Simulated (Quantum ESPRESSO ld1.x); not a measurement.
Problem. All-electron atom: Rn4+ in [Hg] 6p2. All-electron calculation, scalar-relativistic Kohn-Sham, LDA (Slater exchange, Perdew-Wang correlation), spin-polarised, spherical densities, point nucleus; open shells are filled with parallel spins first. Program: ld1.x of Quantum ESPRESSO 7.5. Some entries of the table are withheld. Estimate them.

orbital  occ.  eigenvalue (hartree)  r(max) (bohr)  <r^2> (bohr^2)
1s up       1              -3624.29         0.0091       0.0003151
1s down     1              -3624.29         0.0091       0.0003151
2s up       1              -661.342          0.054        0.004752
2s down     1              -661.340          0.054        0.004752
2p up       3              -561.017          0.045        0.004121
2p down     3              -561.015          0.045        0.004121
3s up       1              -163.405          0.150         0.03049
3s down     1              -163.403          0.150         0.03049
3p up       3              -135.053          0.152         0.03199
3p down     3              -135.051          0.152         0.03199
3d up       5              -107.908          0.124         0.02653
3d down     5              -107.907          0.124         0.02653
4s up       1              -40.1576          0.337          0.1436
4s down     1              -40.1552          0.337          0.1436
4p up       3              -30.8764          0.357          0.1657
4p down     3              -30.8738          0.357          0.1656
4d up       5              -20.6966          0.363          0.1834
4d down     5              -20.6938          0.363          0.1834
4f up       7              -9.59323          0.319          0.1962
4f down     7              -9.59024          0.319          0.1962
5s up       1              -9.02546          0.716          0.6591
5s down     1              -9.01913          0.716          0.6588
5p up       3              -6.30252          0.801          0.8496
5p down     3              -6.29517          0.801          0.8478
5d up       5              -3.29765          0.932           1.302
5d down     5              -3.28328          0.932           1.289
6s up       1              -2.31463           1.61           3.383
6s down     1              -2.26209           1.59           3.352
6p up       2                   (1)           1.90           4.817
6p down     0                   (2)           1.90           4.840
7s up       0              -0.95023           3.35             (3)
5f up       0              -0.93702           1.63           5.047
7s down     0              -0.92322           3.41             (4)
5f down     0              -0.88960           1.58           5.101

Solution. 
(1) 6p up eigenvalue (hartree): -1.68323
(2) 6p down eigenvalue (hartree): -1.62331
(3) 7s up <r^2> (bohr^2): 13.36
(4) 7s down <r^2> (bohr^2): 13.87

The run behind this took 1 s on one thread (processor not recorded).
